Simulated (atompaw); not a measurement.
**Cutoff test, cobalt, PAW (atompaw)**

```
Element                 : Co (Z = 27)
Generator               : atompaw 4.2.0.5
Type                    : PAW
Functional              : PBE
Relativity              : non-relativistic
Frozen core             : [Ne]
Valence charge          : 17
Reference configuration : 3s2 3p6 3d7 4s2 4p0
Partial waves           : 3s (bound): rc 0.85 bohr; 4s (bound): rc 1.50 bohr; 3p (bound): rc 1.20 bohr; 4p (bound, empty): rc 1.50 bohr; 3d (bound): rc 1.50 bohr; 3d channel at 2.25 Ry: rc 1.50 bohr
Local potential         : bessel scheme, radius 1.25 bohr
Core correction         : smooth core density matched at 1.50 bohr
Augmentation charge     : gaussian compensation charge, radius 1.35 bohr; PAW radius 1.50 bohr; waves and projectors: custom polynom vanderbiltortho
```

The pseudo-atom Hamiltonian at the reference potential is diagonalised in spherical Bessel functions j_l(qr) that vanish at 20 bohr, with q² up to the cutoff. All-electron valence levels (Ry): 3s -7.3420, 4s -0.3943, 3p -4.7849, 4p -0.0961, 3d -0.6255.

Q: How do the lowest levels (Ry) of each channel move with the cutoff, and are there ghosts?

A:

| cutoff (Ry) | s #1 | s #2 | s #3 | p #1 | p #2 | d #1 | f #1 | Σ f·Δε (mRy) |
| --- | --- | --- | --- | --- | --- | --- | --- | --- |
| 8 | -5.8823 | -0.3042 | 0.0123 | -0.2336 | 0.0304 | 0.0587 | 0.1114 | 35196.7 |
| 12 | -6.8080 | -0.3657 | 0.0062 | -0.3261 | 0.0221 | 0.0582 | 0.1114 | 32663.5 |
| 21 | -7.2382 | -0.3934 | 0.0036 | -3.2914 | -0.0877 | -0.1631 | 0.1114 | 12407.0 |
| 30 | -7.2489 | -0.3941 | 0.0035 | -4.5814 | -0.0958 | -0.5527 | 0.1114 | 1917.3 |
| 40 | -7.2697 | -0.3942 | 0.0035 | -4.7588 | -0.0959 | -0.6219 | 0.1114 | 325.9 |
| 50 | -7.3034 | -0.3943 | 0.0035 | -4.7817 | -0.0960 | -0.6231 | 0.1114 | 112.7 |
| 70 | -7.3356 | -0.3943 | 0.0035 | -4.7829 | -0.0960 | -0.6250 | 0.1114 | 27.9 |
| 90 | -7.3409 | -0.3943 | 0.0035 | -4.7845 | -0.0960 | -0.6253 | 0.1114 | 5.6 |
| 110 | -7.3411 | -0.3943 | 0.0035 | -4.7848 | -0.0960 | -0.6254 | 0.1114 | 3.0 |
| 160 | -7.3418 | -0.3943 | 0.0035 | -4.7849 | -0.0960 | -0.6254 | 0.1114 | 0.5 |
| 200 | -7.3419 | -0.3943 | 0.0035 | -4.7849 | -0.0960 | -0.6255 | 0.1114 | 0.2 |
| 400 | -7.3420 | -0.3943 | 0.0035 | -4.7849 | -0.0960 | -0.6255 | 0.1114 | 0.0 |

Result: no extra level below or beside the all-electron valence levels (s, p, d, f tested); 10 mRy is reached at 90 Ry and 1 mRy at 160 Ry.

Cost: the atompaw run behind this took 0.84 s of wall time on one thread (processor not recorded).
